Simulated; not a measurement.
Reactions of `CN[Si](Cl)(Cl)Cl`.

Gas-phase electronic energies from the program, PBE0-D4/def2-TZVP geometries. CCSD(T)/CBS adds triple-zeta CCSD(T) − MP2 to the extrapolated MP2 energy (def2 sets, frozen cores). This one scheme is used for every species. No spin–orbit coupling; open shells (•) take unrestricted orbitals. Each species was taken in one conformer, which may not be the lowest.

(1) Order these by ΔE at CCSD(T)/CBS, lowest first. (An estimate is asked.)
A. `CN[Si](Cl)(Cl)Cl` → `C[NH]`• + `Cl[Si](Cl)Cl`•
B. `CN[Si](Cl)(Cl)Cl` → `Cl[SiH](Cl)Cl` + `C=N`
C. `CN[Si](Cl)(Cl)Cl` + `FCCl` → `CC(F)Cl` + `N[Si](Cl)(Cl)Cl`
D. `CN[Si](Cl)(Cl)Cl` + `[F][Al]([F])[SH]` → `C[S][Al]([F])[F]` + `N[Si](Cl)(Cl)Cl`

Largest T1 diagnostic: 0.013, for `C[NH]`•.

Answers

(1) C (-0.63 eV), D (-0.16 eV), B (+2.04 eV), A (+4.76 eV).

Wall-clock times of runs on species here: PBE0-D4/def2-TZVP vibrational analysis (10 runs), 9.5 s to 4.4 min each. They ran on 2 to 8 threads of Arm Neoverse V2 (where recorded). Some shared hosts; development build.
